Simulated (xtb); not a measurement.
H₄Al₂F₂O₄, singlet, at a GFN2-xTB geometry (such geometries of metal compounds can be far from the true shape); GFN2-xTB in xtb 6.7.1.

xtb was given this input:
```
$ xtb mol.xyz --gfn 2 --grad --json

# file mol.xyz
12

Al     1.35802016     0.01634405    -0.02034823
Al    -1.35802016    -0.01634405     0.02034823
F     -0.01434739     1.19837546     0.00502590
O      2.07830970     0.01884421     1.43971609
H      2.36678436     0.01854016     2.33571943
O      2.09992097     0.03132440    -1.47436273
H      2.17978210     0.03621964    -2.41360397
F      0.01434739    -1.19837546    -0.00502590
O     -2.09992097    -0.03132440     1.47436273
H     -2.17978210    -0.03621964     2.41360397
O     -2.07830970    -0.01884421    -1.43971609
H     -2.36678436    -0.01854016    -2.33571943
```

**Question.** Predict the main parts of the log of this xtb run.

**Answer.** 
```
   ID    Z sym.   atoms
    1   13 Al     1, 2
    2    9 F      3, 8
    3    8 O      4, 6, 9, 11
    4    1 H      5, 7, 10, 12

           -------------------------------------------------
          |                Calculation Setup                |
           -------------------------------------------------

           -------------------------------------------------
          |                 G F N 2 - x T B                 |
           -------------------------------------------------

          ...................................................
          :                      SETUP                      :
          :.................................................:
          :  # basis functions                  48          :
          :  # atomic orbitals                  46          :
          :  # shells                           22          :
          :  # electrons                        48          :
          :  max. iterations                   250          :
          :  Hamiltonian                  GFN2-xTB          :
          :  restarted?                      false          :
          :  GBSA solvation                  false          :
          :  PC potential                    false          :
          :  electronic temp.          300.0000000     K    :
          :  accuracy                    1.0000000          :
          :  -> integral cutoff          0.2500000E+02      :
          :  -> integral neglect         0.1000000E-07      :
          :  -> SCF convergence          0.1000000E-05 Eh   :
          :  -> wf. convergence          0.1000000E-03 e    :
          :  Broyden damping             0.4000000          :
          :  net charge                          0          :
          :  unpaired electrons                  0          :
          ...................................................

 iter      E             dE          RMSdq      gap      omega  full diag
   1    -30.4355909 -0.304356E+02  0.147E+01    9.02       0.0  T
   2    -30.5103987 -0.748078E-01  0.685E+00    8.91       1.0  T
   3    -30.5324146 -0.220159E-01  0.527E+00    7.55       1.0  T
   4    -30.5350418 -0.262718E-02  0.347E+00    7.58       1.0  T
   5    -30.5399640 -0.492223E-02  0.538E-01    8.17       1.0  T
   6    -30.5388180  0.114599E-02  0.111E+00    7.79       1.0  T
   7    -30.5401836 -0.136558E-02  0.670E-01    7.88       1.0  T
   8    -30.5409728 -0.789258E-03  0.851E-02    8.02       1.0  T
   9    -30.5409828 -0.995811E-05  0.124E-02    8.03       2.3  T
  10    -30.5409827  0.922857E-07  0.713E-03    8.03       4.1  T
  11    -30.5409828 -0.126241E-06  0.300E-03    8.03       9.6  T
  12    -30.5409828 -0.167828E-07  0.167E-04    8.03     172.6  T
  13    -30.5409828  0.984528E-10  0.250E-04    8.03     115.5  T

   *** convergence criteria satisfied after 13 iterations ***

         :::::::::::::::::::::::::::::::::::::::::::::::::::::
         ::                     SUMMARY                     ::
         :::::::::::::::::::::::::::::::::::::::::::::::::::::
         :: total energy             -30.366975858635 Eh    ::
         :: gradient norm              0.000204171039 Eh/a0 ::
         :: HOMO-LUMO gap              8.032332782954 eV    ::
         ::.................................................::
         :: SCC energy               -30.540968850011 Eh    ::
         :: -> isotropic ES            0.215564312827 Eh    ::
         :: -> anisotropic ES         -0.000225757588 Eh    ::
         :: -> anisotropic XC         -0.000276014481 Eh    ::
         :: -> dispersion             -0.006728909279 Eh    ::
         :: repulsion energy           0.173992991376 Eh    ::
         :: add. restraining           0.000000000000 Eh    ::
         :: total charge               0.000000000000 e     ::
         :::::::::::::::::::::::::::::::::::::::::::::::::::::

           -------------------------------------------------
          |                Property Printout                |
           -------------------------------------------------

    * Orbital Energies and Occupations

         #    Occupation            Energy/Eh            Energy/eV
      -------------------------------------------------------------
         1        2.0000           -0.8160374             -22.2055
       ...           ...                  ...                  ...
        12        2.0000           -0.5205308             -14.1644
        13        2.0000           -0.5181143             -14.0986
        14        2.0000           -0.5140038             -13.9868
        15        2.0000           -0.5123341             -13.9413
        16        2.0000           -0.4936642             -13.4333
        17        2.0000           -0.4625859             -12.5876
        18        2.0000           -0.4624220             -12.5831
        19        2.0000           -0.4596021             -12.5064
        20        2.0000           -0.4553083             -12.3896
        21        2.0000           -0.4538026             -12.3486
        22        2.0000           -0.4521326             -12.3032
        23        2.0000           -0.4502879             -12.2530
        24        2.0000           -0.4482036             -12.1962 (HOMO)
        25                         -0.1530208              -4.1639 (LUMO)
        26                         -0.1469081              -3.9976
        27                         -0.0316030              -0.8600
        28                         -0.0145963              -0.3972
        29                          0.0015569               0.0424
        30                          0.0168201               0.4577
        31                          0.0812094               2.2098
        32                          0.0926410               2.5209
        33                          0.1066793               2.9029
        34                          0.1437498               3.9116
        35                          0.1852798               5.0417
       ...                                ...                  ...
        46                          1.4642663              39.8447
      -------------------------------------------------------------
                  HL-Gap            0.2951828 Eh            8.0323 eV
             Fermi-level           -0.3006122 Eh           -8.1801 eV

     #   Z          covCN         q      C6AA      α(0)
     1  13 Al       3.643     0.520    90.093    19.342
     2  13 Al       3.643     0.520    90.093    19.342
     3   9 F        1.336    -0.209    11.319     3.976
     4   8 O        1.542    -0.479    22.530     6.403
     5   1 H        0.807     0.323     0.655     1.271
     6   8 O        1.542    -0.480    22.544     6.405
     7   1 H        0.807     0.325     0.651     1.267
     8   9 F        1.336    -0.209    11.319     3.976
     9   8 O        1.542    -0.480    22.544     6.405
    10   1 H        0.807     0.325     0.651     1.267
    11   8 O        1.542    -0.479    22.530     6.403
    12   1 H        0.807     0.323     0.655     1.271

 Mol. C6AA /au·bohr⁶  :       2178.624256
 Mol. C8AA /au·bohr⁸  :      91339.468939
 Mol. α(0) /au        :         77.328076

Wiberg/Mayer (AO) data.
largest (>0.10) Wiberg bond orders for each atom

 ---------------------------------------------------------------------------
     #   Z sym  total        # sym  WBO       # sym  WBO       # sym  WBO
 ---------------------------------------------------------------------------
     1  13 Al   3.997 --     4 O    1.327     6 O    1.323     8 F    0.629
                             3 F    0.629
     2  13 Al   3.997 --    11 O    1.327     9 O    1.323     3 F    0.629
                             8 F    0.629
     3   9 F    1.383 --     2 Al   0.629     1 Al   0.629
     4   8 O    2.274 --     1 Al   1.327     5 H    0.859
     5   1 H    0.895 --     4 O    0.859
     6   8 O    2.270 --     1 Al   1.323     7 H    0.859
     7   1 H    0.895 --     6 O    0.859
     8   9 F    1.383 --     1 Al   0.629     2 Al   0.629
     9   8 O    2.270 --     2 Al   1.323    10 H    0.859
    10   1 H    0.895 --     9 O    0.859
    11   8 O    2.274 --     2 Al   1.327    12 H    0.859
    12   1 H    0.895 --    11 O    0.859
 ---------------------------------------------------------------------------

Topologies differ in total number of bonds
Writing topology from bond orders to xtbtopo.mol

molecular dipole:
                 x           y           z       tot (Debye)
 q only:        0.000      -0.000      -0.000
   full:        0.000      -0.000      -0.000       0.000
molecular quadrupole (traceless):
                xx          xy          yy          xz          yz          zz
 q only:       -3.802       0.050      -8.373       1.246      -0.071      12.175
  q+dip:       -8.448       0.006      -9.565       1.728      -0.095      18.013
   full:       -5.842       0.019      -8.084       1.835      -0.070      13.926

           -------------------------------------------------
          | TOTAL ENERGY              -30.366975858635 Eh   |
          | GRADIENT NORM               0.000204171039 Eh/α |
          | HOMO-LUMO GAP               8.032332782954 eV   |
           -------------------------------------------------

normal termination of xtb
```
